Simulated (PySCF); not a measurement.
Diatomics of I with the halogens

HF with double-zeta basis sets in PySCF, for the lowest determinant that a PBE0 search found; no spin–orbit coupling. De refers to high-spin ground-configuration atoms. A positive dipole means M(−)I(+).

```tsv
M	basis	reference	state (unpaired electrons)	Re (Å)	ωe (cm⁻¹)	De (eV)	μ (D)
F	def2-SVP	RHF	singlet (closed shell)	1.912	689	0.50	2.74
Br	def2-SVP	RHF	singlet (closed shell)	2.493	284	0.56	1.04
At	cc-pVDZ-PP	RHF	singlet (closed shell)	2.792	195	0.40	-0.89
```

The row for M = Cl is missing. Estimate Re, ωe and De as the mean of the rows for F and Br, and compare with the calculation.

The means are 2.202 Å, 486 cm⁻¹ and 0.53 eV. RHF in def2-SVP gives ICl as a singlet (closed shell) with Re = 2.354 Å, ωe = 406 cm⁻¹, De = 0.63 eV, so the estimate is off by -15.1 pm, +20 % and -0.10 eV.

The rows differ in basis set, which adds steps of its own.

These are scalar-relativistic numbers at best; spin–orbit coupling would shift them, the dissociation energy most. Where the molecule has an RHF reference, its open-shell atoms are computed with UHF. Hartree–Fock leaves out correlation, which carries a large part of most bond energies and some tenths to 1 eV of ionisation energies.
